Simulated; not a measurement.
`[CH3][Zn][O][AlH][NH2]` + dimethylamine → `[CH3][Zn][N](C)C` + `[NH2][AlH][OH]`  (ligand exchange at a Zn–O bond)

Gas-phase electronic energies from the program, PBE0-D4/def2-TZVP geometries. CBS: MP2 limit from def2 TZ/QZ plus the TZ coupled-cluster correction, frozen cores. This one scheme is used for every species. DFT in def2-TZVPP. Scalar relativity is left out up to krypton. One conformer a species, not always the lowest.

`[CH3][Zn][O][AlH][NH2]`:

```xyz
11

C     2.664    0.280   -1.874
Zn    1.064    0.085   -0.835
O    -0.393   -0.084    0.135
Al   -1.929   -0.393    0.721
N    -2.339   -0.020    2.400
H     3.487   -0.277   -1.421
H     2.956    1.330   -1.939
H     2.513   -0.097   -2.887
H    -3.064   -1.020   -0.187
H    -1.714    0.379    3.080
H    -3.245   -0.184    2.807
```

`CNC`:

Z-matrix (Å, degrees):
```
C
N 1 1.445
H 1 1.094 2 109.4
H 1 1.092 2 110.0 3 117.9
H 1 1.104 2 114.0 3 -120.2
C 2 1.445 1 112.8 3 65.3
H 2 1.011 1 109.8 3 -171.9
H 6 1.104 2 114.0 1 54.9
H 6 1.094 2 109.4 1 -65.3
H 6 1.092 2 110.0 1 176.8
```

`[CH3][Zn][N](C)C`:

```xyz
14

C     0.619   -2.717   -1.162
Zn    0.222   -0.983   -0.421
N    -0.148    0.654    0.280
C    -0.416    0.890    1.670
C    -0.211    1.860   -0.497
H     1.472   -2.662   -1.842
H    -0.235   -3.113   -1.714
H     0.868   -3.424   -0.367
H    -1.420    1.317    1.832
H    -0.362   -0.035    2.251
H     0.303    1.597    2.117
H    -1.205    2.336   -0.443
H     0.518    2.613   -0.153
H    -0.003    1.668   -1.553
```

`[NH2][AlH][OH]`:

Cartesian coordinates in Å:
```
N -0.222 1.317 -0.035
Al -0.214 -0.438 -0.166
O 1.081 -1.255 0.568
H 0.478 1.865 0.438
H -0.933 1.912 -0.426
H -1.367 -1.198 -0.932
H 1.176 -2.204 0.553
```

```json
{"species": "`[CH3][Zn][O][AlH][NH2]`", "revPBE energy (Eh)": "-2193.48467"}
{"species": "`CNC`", "revPBE energy (Eh)": "-135.17241"}
{"species": "`[CH3][Zn][N](C)C`", "revPBE energy (Eh)": "-1953.76248"}
{"species": "`[NH2][AlH][OH]`", "revPBE energy (Eh)": "-374.87244"}
```

Problem. Work out ΔE.

Solution. ΔE = (-1953.76248) + (-374.87244) − (-2193.48467) − (-135.17241) = 0.02216 Eh = +58.2 kJ/mol. CCSD(T)/CBS gives +62.5 kJ/mol.

Largest T1 diagnostic among the species: 0.015.

From PBE to PBE0 (25 % exact exchange), in def2-TZVPP and without D4, ΔE moves by +3.5 kJ/mol. The D4 term adds −4.3 kJ/mol with B3LYP and −2.3 kJ/mol with PBE0; it sums over pairs of atoms, weighted by their polarisabilities, and B3LYP, whose exchange is more repulsive, gets the larger term.

B3LYP here is the variant with VWN-RPA as its local correlation; programs differ in this.

Wall times of runs on species here (7 to 14 atoms): PBE0-D4/def2-TZVPP single point (4 runs), 1.8 to 7.5 s each on 2 to 4 threads; CCSD(T)/def2-TZVPP single point (2 runs), 16 to 26 s each on 2 threads; PBE0-D4/def2-TZVP relaxation (4 runs), 12 to 75 s each on 2 to 4 threads, plus one NVIDIA H100 GPU for one of the runs; PBE0-D4/def2-TZVP vibrational analysis (4 runs), 62 s to 2.6 min each on 2 to 4 threads, plus one NVIDIA H100 GPU for one of the runs. The processor was AMD EPYC 7B13 (where recorded). Some hosts and some GPUs were shared with other jobs. The program was a development build.
